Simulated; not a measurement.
Reactions of C7H7F (`FCc1ccccc1`).

Gas-phase electronic energies from the program, PBE0-D4/def2-TZVP geometries. CCSD(T)/CBS adds triple-zeta CCSD(T) − MP2 to the extrapolated MP2 energy (def2 sets, frozen cores). This one scheme is used for every species. Functionals use def2-TZVPP. One conformer a species, not always the lowest.

| reaction | PBE-D4 (eV) | B2PLYP (eV) | ωB97X-V (eV) | ωB97M-V (eV) |
| --- | --- | --- | --- | --- |
| `FCc1ccccc1` + `COC(C)F` → `CC(F)OCCF` + benzene | 0.02 | -0.02 | -0.02 | -0.02 |
| `FCc1ccccc1` + `N=O` → `O=Nc1ccccc1` + fluoromethane | -0.38 | -0.31 | -0.23 | -0.21 |
| `FCc1ccccc1` + NH₃ → `NCc1ccccc1` + H–F | -0.08 | -0.05 | -0.03 | -0.05 |
| `FCc1ccccc1` + HCl → `FCCl` + benzene | 0.26 | 0.27 | 0.30 | 0.30 |
| `FCc1ccccc1` + `Sc1ccccc1` → `c1ccc(Sc2ccccc2)cc1` + fluoromethane | 0.03 | 0.09 | 0.11 | 0.11 |
| `FCc1ccccc1` + trifluoromethane → `FC(F)(F)Cc1ccccc1` + H–F | -0.67 | -0.64 | -0.69 | -0.73 |

**Question.** Give the CCSD(T)/CBS values in the same order. (Best estimate.)

**Answer.** The program gave: -0.02, -0.21, -0.15, 0.32, 0.05, -0.83 eV.

Largest T1 diagnostic: 0.015, for `N=O`.

Wall times of runs on species here: PBE0-D4/def2-TZVP relaxation (15 runs), 0.65 s to 1.9 min each. They ran on 2 to 4 threads of various AMD EPYC and Arm Neoverse processors (where recorded), plus one NVIDIA H100 GPU for 6 of the runs. Some shared hosts and GPUs; development build.
